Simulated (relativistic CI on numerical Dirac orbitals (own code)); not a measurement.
Inner-shell lines of Al8+

Calculated at this level of theory: Dirac-Coulomb-Breit CI, separate exchange-only KLI orbitals for each configuration, model QED (radiative potential, 1s self-energy scaled to tabulated hydrogen-like ionisation energies), valence Slater integrals scaled by 0.9 (own radial code, finite nucleus).

CI space: 1s2 2s2 2p, 1s 2s2 2p2, 1s 2s2 2p 3p, 1s2 2s 2p2, 1s 2s 2p3, 1s 2s 2p2 3p. Levels of other configurations are missing.

The table holds the strongest lines. The upper levels have an inner-shell vacancy. Auger decay, open to those above the ionisation limit, is not computed, and radiative decays to configurations outside the model are missing too. Absolute energies can be off by a few tenths of a per cent, so close lines can change order. LS names give the leading component, which can be well under half, for lower levels too. Brackets number the levels in order of energy.

| E (eV) | Upper | Lower | A (s⁻¹) | gA (s⁻¹) |
| --- | --- | --- | --- | --- |
| 1538.68 | 1s 2s 2p3 2D°_5/2 [33] | 1s2 2s 2p2 2P_3/2 [10] | 9.98e+12 | 5.99e+13 |
| 1539.23 | 1s 2s 2p3 2P°_3/2 [32] | 1s2 2s 2p2 2S_1/2 [8] | 1.33e+13 | 5.31e+13 |
| 1539.25 | 1s 2s 2p3 2D°_3/2 [34] | 1s2 2s 2p2 2P_1/2 [9] | 8.24e+12 | 3.30e+13 |
| 1541.22 | 1s 2s 2p3 4D°_7/2 [20] | 1s2 2s 2p2 4P_5/2 [5] | 1.28e+13 | 1.02e+14 |
| 1541.54 | 1s 2s 2p3 4S°_3/2 [24] | 1s2 2s 2p2 4P_5/2 [5] | 2.11e+13 | 8.44e+13 |
| 1541.62 | 1s 2s 2p3 2D°_3/2 [28] | 1s2 2s 2p2 2D_3/2 [7] | 2.79e+13 | 1.12e+14 |
| 1541.65 | 1s 2s 2p3 4D°_5/2 [21] | 1s2 2s 2p2 4P_3/2 [4] | 9.76e+12 | 5.86e+13 |
| 1541.67 | 1s 2s 2p3 2D°_5/2 [29] | 1s2 2s 2p2 2D_5/2 [6] | 2.97e+13 | 1.78e+14 |
| 1541.85 | 1s 2s 2p3 4S°_3/2 [24] | 1s2 2s 2p2 4P_3/2 [4] | 1.75e+13 | 6.99e+13 |
| 1541.91 | 1s 2s 2p3 4D°_3/2 [22] | 1s2 2s 2p2 4P_1/2 [3] | 7.30e+12 | 2.92e+13 |
| 1543.34 | 1s 2s2 2p2 2D_5/2 [15] | 1s2 2s2 2p 2P°_3/2 [2] | 1.30e+13 | 7.77e+13 |
| 1544.07 | 1s 2s2 2p2 2D_3/2 [16] | 1s2 2s2 2p 2P°_1/2 [1] | 1.32e+13 | 5.27e+13 |
| 1544.35 | 1s 2s 2p3 2P°_3/2 [36] | 1s2 2s 2p2 2P_3/2 [10] | 8.87e+12 | 3.55e+13 |
| 1545.51 | 1s 2s 2p3 2S°_1/2 [37] | 1s2 2s 2p2 2P_3/2 [10] | 4.03e+13 | 8.06e+13 |
| 1545.88 | 1s 2s2 2p2 2P_1/2 [17] | 1s2 2s2 2p 2P°_1/2 [1] | 2.87e+13 | 5.75e+13 |
| 1545.89 | 1s 2s2 2p2 2P_3/2 [18] | 1s2 2s2 2p 2P°_3/2 [2] | 3.60e+13 | 1.44e+14 |
| 1546.91 | 1s 2s 2p3 4P°_5/2 [25] | 1s2 2s 2p2 4P_5/2 [5] | 9.82e+12 | 5.89e+13 |
| 1547.24 | 1s 2s 2p3 2P°_1/2 [31] | 1s2 2s 2p2 2D_3/2 [7] | 1.85e+13 | 3.70e+13 |
| 1547.27 | 1s 2s 2p3 2P°_3/2 [32] | 1s2 2s 2p2 2D_5/2 [6] | 1.41e+13 | 5.65e+13 |
| 1550.10 | 1s 2s 2p3 2D°_5/2 [33] | 1s2 2s 2p2 2D_5/2 [6] | 5.00e+12 | 3.00e+13 |

Run time: the run behind this took 0.21 s of wall time on one thread (processor not recorded).
